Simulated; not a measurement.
Problem. These are the eigenvalues of the occupied orbitals of an atom or ion with whole-number occupations (hartree). Calculated with a radial shooting solver on a logarithmic mesh with Libxc functionals: Dirac Kohn-Sham, PBE, spin-unpolarised, spherical densities, point nucleus.

| orbital | eigenvalue |
|---|---|
| 1s1/2 | -3422.565 |
| 2s1/2 | -617.6787 |
| 2p1/2 | -593.6447 |
| 2p3/2 | -503.3511 |
| 3s1/2 | -150.3968 |
| 3p1/2 | -139.5500 |
| 3p3/2 | -119.2619 |
| 3d3/2 | -101.5987 |
| 3d5/2 | -97.31605 |
| 4s1/2 | -35.48896 |
| 4p1/2 | -30.75452 |
| 4p3/2 | -25.72078 |
| 4d3/2 | -18.04882 |
| 4d5/2 | -17.10979 |
| 4f5/2 | -7.13206 |
| 5s1/2 | -6.94587 |
| 4f7/2 | -6.91222 |
| 5p1/2 | -5.27502 |
| 5p3/2 | -4.26683 |
| 5d3/2 | -1.89753 |
| 5d5/2 | -1.76552 |
| 6s1/2 | -1.09892 |
| 6p1/2 | -0.70441 |
| 6p3/2 | -0.57944 |
| 7s1/2 | -0.24873 |

Which element is it, and in what charge state? The configuration may be excited. Open shells, if any, fill j = l - 1/2 first.

Solution. Z = 84, polonium, charge +1: Po+ in [Xe] 4f14 5d9 6s2 6p3 7s1. The list shows which subshells hold electrons but not how many an open one holds; the 1s level, -3422.6 hartree, gives Z - s = 82.7 by -(Z - s)^2/2, which with screening and relativity narrows Z to a few neighbours, and the depths of the outer levels then fix element, charge and occupations together.

Timing: the run behind this took 0.31 s on one thread (processor not recorded).
